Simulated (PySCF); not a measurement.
Two structures of CH5BFN, singlet, reached by relaxing down either side of one saddle point (PBE0-D4/def2-TZVP). Energies are electronic, without zero-point energy. PySCF 2.14 with density fitting (its default auxiliary sets; JK sets also for MP2 and CCSD(T)); basis: def2-TZVPP and def2-QZVPP; cores frozen in the correlated methods. Extrapolation: Hartree–Fock as exp(−7.88 √X), correlation as X^−2.97. First:

```json
{"atom": "B1", "x (Å)": "0.1304", "y (Å)": "-0.0110", "z (Å)": "0.5386"}
{"atom": "N2", "x (Å)": "1.3235", "y (Å)": "0.6156", "z (Å)": "0.1728"}
{"atom": "C3", "x (Å)": "-1.0017", "y (Å)": "-0.4176", "z (Å)": "-0.4648"}
{"atom": "H4", "x (Å)": "-1.1860", "y (Å)": "-1.4948", "z (Å)": "-0.4095"}
{"atom": "F5", "x (Å)": "-0.0421", "y (Å)": "-0.2769", "z (Å)": "1.8482"}
{"atom": "H6", "x (Å)": "1.5455", "y (Å)": "0.8553", "z (Å)": "-0.7757"}
{"atom": "H7", "x (Å)": "2.0305", "y (Å)": "0.8633", "z (Å)": "0.8437"}
{"atom": "H8", "x (Å)": "-0.7806", "y (Å)": "-0.1643", "z (Å)": "-1.5032"}
{"atom": "H9", "x (Å)": "-1.9429", "y (Å)": "0.0677", "z (Å)": "-0.1893"}
```

Second:

```
9
angstrom
B -0.2525 0.3599 0.4700
N 1.1513 -0.1257 -0.1376
C -1.4389 -0.0854 -0.1644
H 0.9578 -0.7199 -0.9379
F 0.0380 1.1506 1.5384
H 1.7228 0.6600 -0.4416
H 1.6958 -0.6530 0.5419
H -1.4345 -0.7363 -1.0349
H -2.4302 0.1926 0.1755
```

**Question.** Which bonds change from the first to the second?

**Answer.** CH₅BFN ([CH3][B]([NH2])[F]) → CH₂BF ([CH2][B][F]) + NH₃ (still joined by a long B–N bond); bonds formed: N2–H4; bonds broken: C3–H4; bonds weakened to dative contacts: B1–N2.

**Question.** Give the saddle point's structure and its height above each. (To be estimated.)

**Answer.** The calculation gives: 3.551 eV above the first and 1.200 eV above the second (CCSD(T) at an estimated basis limit (MP2 extrapolated from triple and quadruple zeta, plus CCSD(T) − MP2 in triple zeta)).
```csv
atom,x (Å),y (Å),z (Å)
B1,-0.2199,0.3934,0.5338
N2,1.1935,0.0553,-0.0247
C3,-1.1939,-0.1999,-0.3765
H4,0.2548,-0.7716,-0.3319
F5,-0.2939,0.7918,1.8058
H6,1.6267,0.6713,-0.6992
H7,1.8683,-0.2914,0.6425
H8,-1.0165,-0.2297,-1.4504
H9,-2.2192,-0.4192,-0.0993
```

No T1 diagnostic of these runs exceeds 0.013.

Labels in which every atom is bracketed show which atoms are joined, not bond orders.

For scale, one of the runs: CCSD(T)/def2-TZVPP, 194 basis functions, launched by `OMP_NUM_THREADS=4 python run.py`. Hardware: 4 CPU threads of a Oxide Virtual Turin-like, shared host. Wall time 4.1 min; peak host memory 2.5 GiB.
